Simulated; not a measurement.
One change: `C=C[O][AlH2]` becomes `C=C[O][SnH3]`.

PBE0-D4/def2-TZVP geometries, multiplicity 1. Each molecule was computed in one conformer, which needn't be the lowest.

Elements past krypton have def2 core potentials.

```json
{"property": "LUMO energy (PBE0/def2-TZVPP) / eV", "`C=C[O][AlH2]`": "-1.29"}
{"property": "LUMO energy (PBE/def2-TZVPP) / eV", "`C=C[O][AlH2]`": "-2.06"}
{"property": "HOMO–LUMO gap (PBE0/def2-TZVPP) / eV", "`C=C[O][AlH2]`": "5.49"}
{"property": "HOMO–LUMO gap (ωB97M-V/def2-TZVPP) / eV", "`C=C[O][AlH2]`": "9.33"}
{"property": "size of the dipole moment (PBE/def2-TZVPP) / D", "`C=C[O][AlH2]`": "0.92"}
{"property": "HOMO energy (PBE0/def2-TZVPP) / eV", "`C=C[O][AlH2]`": "-6.78"}
```

Task: What does the change do to each property? (An estimate is asked.)

Result: the program gave:
```csv
property,`C=C[O][SnH3]`,shift
LUMO energy (PBE0/def2-TZVPP) / eV,-0.55,0.74
LUMO energy (PBE/def2-TZVPP) / eV,-1.35,0.71
HOMO–LUMO gap (PBE0/def2-TZVPP) / eV,5.95,0.46
HOMO–LUMO gap (ωB97M-V/def2-TZVPP) / eV,9.67,0.34
size of the dipole moment (PBE/def2-TZVPP) / D,1.62,0.70
HOMO energy (PBE0/def2-TZVPP) / eV,-6.50,0.28
```

With PBE0 the HOMO rises by 0.28 eV and the LUMO rises by 0.74 eV, so the gap widens by about 0.46 eV. PBE moves the HOMO by 0.34 eV and ωB97M-V by 0.27 eV. Dipoles are sizes alone; their direction can turn.

Positive LUMOs are unbound, so they and the gaps depend on the basis.

Wall-clock times of runs on species here (9 to 10 atoms): PBE0-D4/def2-TZVPP single point (2 runs), 0.8 to 3.2 s each on 2 to 4 threads; wB97M-V/def2-TZVPP single point (2 runs), 3.3 to 13 s each on 2 to 4 threads; PBE0-D4/def2-TZVP relaxation (2 runs), 9 to 37 s each on 2 to 4 threads; PBE0-D4/def2-TZVP vibrational analysis, 2.1 min on 2 threads. They ran on AMD EPYC 9R45 or Arm Neoverse V1. The hosts were shared, so the times are rough. The program was a development build.
